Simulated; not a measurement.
A set of 12 reactions (group exchange), with CCSD(T)/CBS values in kJ/mol:

| reaction | ΔE |
| --- | --- |
| `Cl[C@H]1C[Si@@H]1Cl` + `C/C=N/C` → `C[Si@H]1C[C@H]1Cl` + `C/N=C/Cl` | 109.6 |
| `[BH2][GaH][O]C` + `C[SiH2]F` → `[BH2][GaH][CH2][SiH2]F` + CH₃OH | 60.5 |
| `[CH3][Sn]([CH3])([Cl])[C]#N` + `[F][SnH]([Cl])[Cl]` → `N#[C][Sn]([F])([Cl])[Cl]` + `[CH3][SnH]([CH3])[Cl]` | 38.2 |
| `CS[CH2][GaH2]` + `C=CCCC` → `C=[CH][GaH2]` + `CCCCSC` | 17.9 |
| `CO[SiH2][SiH2]O` + `C=C` → `C=C[SiH2][SiH2]O` + CH₃OH | 83.3 |
| `C[Te][SiH2]N` + `CC` → `CC[Te]C` + `N[SiH3]` | 98.8 |
| `C=CC1CC=CCC1` + CH₄ → `C=CC` + `C1=CCCCC1` | 16.7 |
| `FC[CH2][InH][SH]` + `C=C=S` → `FCC=C=S` + `[CH3][InH][SH]` | 7.2 |
| `[CH3][Sn]([CH3])([Cl])[C]#N` + `CC(=O)Cl` → `[CH3][Sn]([CH3])([Cl])[Cl]` + `CC(=O)C#N` | -59.8 |
| `[SiH3][SiH2]C[SeH]` + `OCO` → `OC(O)[SiH2][SiH3]` + `C[SeH]` | 31.1 |
| `O=CC([SiH3])[SiH3]` + `C=CC=S` → `C=CC([SiH3])=S` + `O=CC[SiH3]` | 26.4 |
| `[F][GeH]([F])[SiH3]` + CH₄ → `[CH3][GeH]([F])[SiH3]` + H–F | 74.3 |

Isolated molecules relaxed with PBE0-D4/def2-TZVP; ΔE leaves out vibrations. CCSD(T)/CBS adds triple-zeta CCSD(T) − MP2 to the extrapolated MP2 energy (def2 sets, frozen cores). This one scheme is used for every species. Double bonds are as drawn, so ΔE can hold a change between cis and trans. Functionals use def2-TZVPP. B3LYP here is the variant with VWN-RPA as its local correlation; programs differ in this. Elements past krypton have def2 core potentials. For Ga, Ge, In, Se, Sn, Te outer-core shells are correlated without core-valence functions, which leaves a few kJ/mol of doubt a bond. Scalar relativity is left out up to krypton. One conformer a species, not always the lowest. Close contacts that the SMILES don't draw, and that count in the energies: Ga···S 2.54 Å in `CS[CH2][GaH2]`; In···F 2.64 Å in `FC[CH2][InH][SH]`.

(1) Give the mean, mean absolute and largest difference (level minus CCSD(T)/CBS, kJ/mol) for: PBE-D4, PBE0-D4, B3LYP-D4, B2PLYP, PBE, r2SCAN, PBE0, B3LYP, HF/def2-TZVPP, CCSD/def2-TZVPP, HF/def2-QZVPP, MP2/def2-QZVPP, HF/CBS(def2), CCSD/CBS(def2). (Estimate.)

The largest T1 diagnostic in the set is 0.017, for `C=C=S` (customary mark 0.02).

CCSD(T)/CBS is a level of theory with its own doubt, and the functionals carry their triple-zeta basis error, so these figures describe this set and don't rank the functionals.

Answers

(1) Computed: 
```csv
level,mean,mean absolute,largest
PBE-D4,-2.0,5.9,-12.4
PBE0-D4,-1.4,4.6,10.5
B3LYP-D4,0.2,4.7,14.5
B2PLYP,0.9,4.9,15.8
PBE,-2.1,6.4,-11.3
r2SCAN,1.4,5.0,15.9
PBE0,-1.5,5.0,9.2
B3LYP,0.1,7.1,20.6
HF/def2-TZVPP,3.2,12.8,33.5
CCSD/def2-TZVPP,0.0,2.9,7.2
HF/def2-QZVPP,3.4,13.3,35.1
MP2/def2-QZVPP,1.0,1.6,4.1
HF/CBS(def2),3.4,13.4,35.3
CCSD/CBS(def2),0.1,1.9,3.7
```

Wall-clock times of runs on species here (2 to 20 atoms): PBE-D4/def2-TZVPP single point (45 runs), 0.2 to 17 s each on 2 to 4 threads, plus one NVIDIA H100 GPU for 5 of the runs; B3LYP-D4/def2-TZVPP single point (45 runs), 0.25 to 16 s each on 2 to 4 threads, plus one NVIDIA H100 GPU for 5 of the runs; PBE0-D4/def2-TZVP relaxation (45 runs), 0.76 s to 2.2 min each on 2 to 4 threads, plus one NVIDIA H100 GPU for 7 of the runs; PBE0-D4/def2-TZVP vibrational analysis (36 runs), 1.2 s to 3.7 min each on 2 to 4 threads, plus one NVIDIA H100 GPU for 4 of the runs. They ran on various AMD EPYC, Arm Neoverse and Intel Xeon processors (where recorded). Some hosts and some GPUs were shared with other jobs. The program was a development build.
